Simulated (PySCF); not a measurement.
PySCF input:

```python
from pyscf import gto, scf, dft

mol = gto.M(
    atom='''
    O     1.12597235    0.31349809   -0.45928207
    B     0.00766325   -0.00083978    0.02086262
    O    -1.16366227   -0.30936783    0.35667418
    H     2.03405412   -0.00587611   -0.34018973
    H    -1.77085104   -0.02296707    1.05673972
    ''',
    basis='def2-tzvpd',
    charge=1,
    spin=0,
    verbose=4,
)

mf = dft.RKS(mol, xc='m06l').density_fit(auxbasis='def2-universal-jkfit')
mf.grids.level = 4
mf.conv_tol = 1e-9
mf.max_cycle = 100
mf.max_memory = 1500
mf.kernel()
if not mf.converged:
    mf = mf.newton()
    mf.kernel(mf.make_rdm1())
mf.analyze()
```

Problem. What final total energy does it print?

Solution. -176.33193 Eh (M06-L/def2-TZVPD).
